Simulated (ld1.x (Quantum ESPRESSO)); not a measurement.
## Plane-wave convergence, TM potential for Np

ld1.x (Quantum ESPRESSO) 7.5 input, shortened:

```
&input
   title='Np', zed=93., rel=1, dft='PZ', iswitch=3,
   config='[Rn] 5f3.5 6d1.5 7s2 7p0'
 /
 &inputp
   pseudotype=2, tm=.true., lloc=0,
   nlcc=.true., new_core_ps=.true., rcore=0.75
 /
4
6P  2  1   6.00   0.00  2.05  2.05  0.0
6D  3  2   1.50   0.00  4.15  4.15  0.0
5F  4  3   3.50   0.00  1.00  1.00  0.0
7S  1  0   2.00   0.00  3.20  3.20  0.0
 &test
   configts(1)='5f3.5 6p6 6d1.5 7s2 7p0'
 /
```

The pseudo-atom Hamiltonian at the reference potential is diagonalised in spherical Bessel functions j_l(qr) that vanish at 20 bohr, with q² up to the cutoff. All-electron valence levels (Ry): 6p -1.8527, 7p -0.0928, 6d -0.2073, 5f -0.4404, 7s -0.3438.

Problem. How do the lowest levels (Ry) of each channel move with the cutoff, and are there ghosts?

Solution.

| cutoff (Ry) | p #1 | p #2 | d #1 | f #1 | s #1 | Σ f·Δε (mRy) |
| --- | --- | --- | --- | --- | --- | --- |
| 8 | -1.7717 | -0.0717 | -0.2030 | 0.0989 | -0.3430 | 2382.5 |
| 18 | -1.8311 | -0.0736 | -0.2073 | 0.0989 | -0.3438 | 2018.0 |
| 30 | -1.8502 | -0.0739 | -0.2073 | 0.0989 | -0.3438 | 1902.8 |
| 50 | -1.8527 | -0.0740 | -0.2073 | 0.0986 | -0.3438 | 1887.0 |
| 80 | -1.8529 | -0.0740 | -0.2073 | -0.2135 | -0.3438 | 793.5 |
| 120 | -1.8529 | -0.0740 | -0.2073 | -0.4047 | -0.3438 | 124.2 |
| 180 | -1.8529 | -0.0740 | -0.2073 | -0.4385 | -0.3438 | 6.0 |
| 300 | -1.8529 | -0.0740 | -0.2073 | -0.4402 | -0.3438 | 0.1 |
| 400 | -1.8529 | -0.0740 | -0.2073 | -0.4402 | -0.3438 | 0.0 |

Result: no extra level below or beside the all-electron valence levels (p, d, f, s tested); 10 mRy is reached at 180 Ry and 1 mRy at 230 Ry.

1 of 9 tests not solved or not reliable.

Timing: the calculation behind this needed 3.1 s (wall time) on one thread (processor not recorded).
